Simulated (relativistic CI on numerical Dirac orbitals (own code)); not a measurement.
# Electric-dipole lines of Fm²⁴⁺

Method of calculation: Dirac-Coulomb-Breit CI, orbitals from a KLI potential per configuration, a model potential for QED, unscaled Slater integrals (own radial code, finite nucleus).

Configurations in the expansion (outside the closed core [Kr] 4d10): 4f14 5s2 5p6 5d8, 4f14 5s2 5p6 5d7 5f, 4f14 5s2 5p5 5d9, 4f14 5s2 5p6 5d7 6s, 4f14 5s2 5p6 5d7 5g, 4f14 5s 5p6 5d9, 4f14 5s2 5p5 5d8 5f, 4f14 5s2 5p6 5d7 6p, 4f14 5s2 5p6 5d6 5f 6s, 4f14 5s2 5p6 5d6 6s 6p, 4f14 5s2 5p5 5d8 5g, 4f14 5s 5p6 5d8 5f, 4f14 5s2 5p6 5d7 6d, 4f14 5s2 5p5 5d8 6s, 4f14 5s2 5p6 5d7 6f, 4f14 5s2 5p6 5d7 7p, 4f14 5s2 5p5 5d8 6d, 4f13 5s2 5p6 5d9, 4f14 5p6 5d9 5f, 4f14 5s2 5p6 5d6 6s2, 4f14 5s2 5p6 5d5 5f 6s2, 4f14 5s2 5p6 5d5 5g 6s2, 4f14 5s2 5p5 5d6 5f 6s2, 4f14 5p6 5d10, 4f14 5p5 5d10 5f, 4f14 5p6 5d9 6s, 4f14 5p5 5d10 6s, 4f14 5p5 5d9 5f 6s. Double excitations out of closed p, d and f shells are left out; levels of such configurations are missing from the list, as are those of other unlisted configurations, and high levels can miss mixing partners. These lack a partner that the ground configuration has and come out too high: 4f14 5s2 5p5 5d8 5g, 4f14 5s2 5p5 5d8 6d.

```csv
λ vac (Å),Lower,Upper,A (s⁻¹),log gf,S velocity/length
49.200,4f14 5s2 5p6 5d8 3F_2 [8],4f14 5s2 5p5 5d9 3D°_1 [393],4.28e+12,0.67,0.90
49.544,4f14 5s2 5p6 5d8 3F_3 [4],4f14 5s2 5p5 5d9 1F°_3 [365],1.40e+12,0.56,0.89
50.329,4f14 5s2 5p6 5d8 1G_4 [7],4f14 5s2 5p5 5d9 1F°_3 [365],3.53e+12,0.97,0.89
50.332,4f14 5s2 5p6 5d8 3P_2 [5],4f14 5s2 5p5 5d9 3P°_2 [364],2.18e+12,0.62,0.87
51.766,4f14 5s2 5p6 5d8 3F_2 [8],4f14 5s2 5p5 5d9 3F°_2 [370],3.95e+12,0.90,0.85
54.913,4f14 5s2 5p6 5d8 3F_4 [1],4f14 5s2 5p6 5d7 6p 3F°_4 [294],9.99e+11,0.61,0.86
59.581,4f14 5s2 5p6 5d8 3F_4 [1],4f14 5s2 5p6 5d7 6p 1G°_4 [264],6.47e+11,0.49,0.73
59.605,4f14 5s2 5p6 5d8 3F_4 [1],4f14 5s2 5p6 5d7 6p 3G°_5 [263],2.28e+12,1.12,0.76
59.657,4f14 5s2 5p6 5d8 1D_2 [2],4f14 5s2 5p6 5d7 6p 1F°_3 [269],1.83e+12,0.83,0.74
59.696,4f14 5s2 5p6 5d8 1D_2 [2],4f14 5s2 5p6 5d7 6p 3F°_2 [267],1.20e+12,0.51,0.76
59.849,4f14 5s2 5p6 5d8 3F_3 [4],4f14 5s2 5p6 5d7 6p 3D°_2 [290],1.64e+12,0.64,0.73
59.896,4f14 5s2 5p6 5d8 3P_2 [5],4f14 5s2 5p6 5d7 6p 3F°_3 [296],1.45e+12,0.74,0.75
59.916,4f14 5s2 5p6 5d8 3F_3 [4],4f14 5s2 5p6 5d7 6p 3G°_4 [289],7.55e+11,0.56,0.76
59.948,4f14 5s2 5p6 5d8 3F_4 [1],4f14 5s2 5p6 5d7 6p 3D°_3 [260],1.74e+12,0.82,0.74
60.230,4f14 5s2 5p6 5d8 1G_4 [7],4f14 5s2 5p6 5d7 6p 3F°_4 [297],2.41e+12,1.07,0.71
60.376,4f14 5s2 5p6 5d8 1D_2 [2],4f14 5s2 5p6 5d7 6p 3D°_1 [262],2.04e+12,0.53,0.71
60.410,4f14 5s2 5p6 5d8 3F_4 [1],4f14 5s2 5p6 5d7 6p 3H°_4 [254],1.54e+12,0.88,0.73
61.162,4f14 5s2 5p6 5d8 1G_4 [7],4f14 5s2 5p6 5d7 6p 3I°_5 [288],1.04e+12,0.81,0.76
62.523,4f14 5s2 5p6 5d8 3F_4 [1],4f14 5s2 5p6 5d7 5f 3D°_3 [238],6.11e+11,0.40,0.80
62.726,4f14 5s2 5p6 5d8 3F_3 [4],4f14 5s2 5p6 5d7 5f 3D°_3 [277],1.26e+12,0.72,0.69
62.754,4f14 5s2 5p6 5d8 3F_3 [4],4f14 5s2 5p6 5d7 5f 1G°_4 [276],2.44e+12,1.11,0.73
62.952,4f14 5s2 5p6 5d8 1G_4 [7],4f14 5s2 5p6 5d7 5f 1H°_5 [282],5.73e+12,1.57,0.74
63.030,4f14 5s2 5p6 5d8 3F_4 [1],4f14 5s2 5p6 5d7 5f 1F°_3 [234],8.17e+11,0.53,0.68
63.125,4f14 5s2 5p6 5d8 3P_1 [6],4f14 5s2 5p6 5d7 5f 3D°_1 [280],3.25e+12,0.77,0.69
63.190,4f14 5s2 5p6 5d8 3F_4 [1],4f14 5s2 5p6 5d7 5f 3G°_5 [232],4.84e+12,1.50,0.72
63.219,4f14 5s2 5p6 5d8 1D_2 [2],4f14 5s2 5p6 5d7 5f 1D°_2 [239],4.71e+12,1.15,0.70
63.245,4f14 5s2 5p6 5d8 3P_2 [5],4f14 5s2 5p6 5d7 5f 3D°_2 [278],2.76e+12,0.92,0.68
63.274,4f14 5s2 5p6 5d8 1D_2 [2],4f14 5s2 5p6 5d7 5f 3D°_3 [238],3.81e+12,1.20,0.69
63.386,4f14 5s2 5p6 5d8 3F_2 [8],4f14 5s2 5p6 5d7 6p 3F°_3 [307],2.03e+12,0.93,0.71
63.473,4f14 5s2 5p6 5d8 3F_2 [8],4f14 5s2 5p6 5d7 5f 3G°_3 [306],2.88e+12,1.09,0.71
63.502,4f14 5s2 5p6 5d8 3P_2 [5],4f14 5s2 5p6 5d7 5f 3D°_3 [277],4.16e+12,1.25,0.70
63.503,4f14 5s2 5p6 5d8 3F_2 [8],4f14 5s2 5p6 5d7 6p 3D°_3 [304],1.33e+12,0.75,0.71
63.506,4f14 5s2 5p6 5d8 3F_3 [4],4f14 5s2 5p6 5d7 5f 3F°_3 [274],2.04e+12,0.94,0.68
63.528,4f14 5s2 5p6 5d8 3P_0 [3],4f14 5s2 5p6 5d7 5f 1P°_1 [247],3.41e+12,0.79,0.68
63.578,4f14 5s2 5p6 5d8 3P_1 [6],4f14 5s2 5p6 5d7 5f 3D°_2 [278],1.59e+12,0.68,0.68
63.599,4f14 5s2 5p6 5d8 3F_4 [1],4f14 5s2 5p6 5d7 5f 3F°_4 [228],4.25e+12,1.37,0.66
63.663,4f14 5s2 5p6 5d8 3F_3 [4],4f14 5s2 5p6 5d7 5f 3G°_4 [272],3.17e+12,1.24,0.71
63.721,4f14 5s2 5p6 5d8 3F_4 [1],4f14 5s2 5p6 5d7 5f 3D°_3 [225],2.09e+12,0.95,0.67
63.795,4f14 5s2 5p6 5d8 1D_2 [2],4f14 5s2 5p6 5d7 5f 1P°_1 [233],3.84e+12,0.85,0.64
63.835,4f14 5s2 5p6 5d8 3F_3 [4],4f14 5s2 5p6 5d7 5f 3D°_2 [271],1.72e+12,0.72,0.66
64.017,4f14 5s2 5p6 5d8 1G_4 [7],4f14 5s2 5p6 5d7 5f 1G°_4 [276],2.82e+12,1.19,0.63
64.800,4f14 5s2 5p6 5d8 1G_4 [7],4f14 5s2 5p6 5d7 5f 3F°_3 [274],1.68e+12,0.87,0.67
64.963,4f14 5s2 5p6 5d8 1G_4 [7],4f14 5s2 5p6 5d7 5f 3G°_4 [272],1.22e+12,0.84,0.60
65.671,4f14 5s2 5p6 5d8 1S_0 [9],4f14 5s2 5p6 5d7 5f 1P°_1 [308],3.25e+12,0.80,0.64
67.706,4f14 5s2 5p6 5d8 3F_2 [8],4f14 5s2 5p6 5d7 5f 3F°_2 [283],2.83e+12,0.99,0.63
```

Terms are leading LS components. Brackets give the number of a level in order of energy, since labels repeat. The list gives strong lines, with weight on those to low levels, among the lowest 400 of 6996 levels, so that lines to higher ones, which can be the strongest, are missing. Levels whose partners in the same complex of configurations lie outside the list can be far off, and so can their lines. Rates are taken at the computed energies, electric ones in the length gauge. A velocity-to-length ratio far from 1 marks an uncertain rate.

At this charge energies of transitions that change n are usually good to better than 1 %, and those within a shell (Δn = 0) to a few per cent. Terms inside the open d or f shell come out 10 to 20 % too wide with unscaled integrals.

LS names give the leading component of a level, which can be under half, so a name can repeat, a term be missing and a line seem to break the LS rules.

Run time: the run behind this took 8.9 s of wall time on one thread of AMD EPYC 7B13 (Zen 3). The host was shared with other jobs, which can slow a run.
